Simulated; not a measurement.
Program: an electronic-structure code. Geometries: PBE0-D4/def2-TZVP. ΔE: electronic, gas phase. CBS: MP2 limit from def2 TZ/QZ plus the TZ coupled-cluster correction, frozen cores. This one scheme is used for every species. DFT in def2-TZVPP. def2 core potentials past Kr. For In, Se outer-core shells are correlated without core-valence functions, which leaves a few kJ/mol of doubt a bond. Scalar relativity is left out up to krypton. Each species was taken in one conformer, which may not be the lowest.

Reaction (formal exchange of groups at the Se–In bond): `C[Se][InH][F]` + `C=N` → `C[Se]C=N` + `[F][InH2]`

CCSD(T)/CBS gives +135.4 kJ/mol.

(1) Another level gave +117.0 kJ/mol. Which?
A. BLYP-D4/def2-TZVPP
B. SCS-MP2/def2-TZVPP
C. revPBE-D4/def2-TZVPP
D. r2SCANh-D4/def2-TZVPP

(2) What do rigid-rotor, harmonic-oscillator terms from PBE0-D4/def2-TZVP frequencies (298.15 K, 1 bar) make of the CCSD(T)/CBS value? (An estimate is asked.)

Largest T1 diagnostic among the species: 0.016.

Answers

(1) A. BLYP-D4 117.0, r2SCANh-D4 122.6, SCS-MP2/def2-TZVPP 127.6, revPBE-D4 109.8 kJ/mol.

(2) Computed: ΔZPE = -11.2 kJ/mol, ΔH = +122.5 kJ/mol, ΔS = -7 J/(mol·K), ΔG = +124.6 kJ/mol.

In def2-TZVPP, CCSD(T) changes the Hartree–Fock value by −13.4 kJ/mol (the triples alone add −1.8 kJ/mol) and MP2 changes it by −12.7 kJ/mol. From r2SCAN to r2SCAN0 (25 % exact exchange), in def2-TZVPP and without D4, ΔE moves by +6.1 kJ/mol.

CCSD(T)/CBS has its own doubt, a few kJ/mol and more with outer-core shells, so smaller differences from it don't rank the levels.

Wall times of runs on species here (4 to 9 atoms): BLYP-D4/def2-TZVPP single point (4 runs), 0.85 to 2.3 s each; PBE-D4/def2-TZVPP single point (4 runs), 0.9 to 2.5 s each; PBE0-D4/def2-TZVP relaxation (4 runs), 6 s to 2.2 min each; PBE0-D4/def2-TZVP vibrational analysis (4 runs), 11 s to 2.2 min each. They ran on 2 to 4 threads of Arm Neoverse V1 or Arm Neoverse V2 (where recorded). Some hosts were shared, so the times are rough. The program was a development build.
